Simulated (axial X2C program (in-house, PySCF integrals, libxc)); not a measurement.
# Density and ELF of DbS

Computed with an in-house all-electron X2C program for linear molecules (integrals from PySCF). Two-component (2c) means X2C with spin–orbit coupling and atomic mean-field two-electron Coulomb and Gaunt terms. Basis: Db dyall-v3z [15s16p12d9f2g], S dyall-v3z [8s7p2d1f] (cores contracted in-house); Gaussian nuclei, density fitting, unrestricted open shells. Masses: Db 268 u (mass number), S 31.972 u.

PBE0, 2c, state Ω = 3/2 (⟨Sz⟩ = -0.46, ⟨Lz⟩ = 1.96 at PBE0); Db at z = 0, S at z = 2.179 Å.

The maps cover the half plane through the axis: z from -2.4 to 4.5 Å along the bond, ρ from 0.15 to 2.25 Å away from it (steps of 0.3 Å, the bottom row nearest the axis).

log10 of the density in e/bohr³:

digits 0 to 9 span -4.63 to 2.14 evenly
```
111222223222222222111000
112223333333333322221100
122233344333333333322110
122333444444444444332211
223334455544444544433221
223344566655555555443321
223345677765555655543321
223445689865556875544321
```

Electron localisation function (collinear form, no current term, damped to 0 at low density):

digits 0 to 9 span 0.00 to 1.00 evenly
```
001345655311001111000000
012456665421112332210000
023455665421235555431000
123333344322356777653100
122211233312578888765200
121111344422688788886410
121113545442672006987520
111125566643661781887520
```

Axial spin density in 10⁻³ e/bohr³:

digits 0 to 9 span -3.75 to 3.75 evenly, values beyond are clipped
```
555554444444444555555555
555544433334444555555555
555544200013445555555555
555553000001345555555555
555552000000246776555555
555652000000358998655555
555551009000379898655555
555540070700486956655555
```

One determinant describes the state; a PBE0 search over occupations chose it and may have missed a lower one. Density functionals use the spin component along the axis (collinear). Without a current term, density functionals place determinants with orbital angular momentum somewhat too high.

The run behind this (2 atoms in its input) took 20 s of wall time on one thread (processor not recorded).
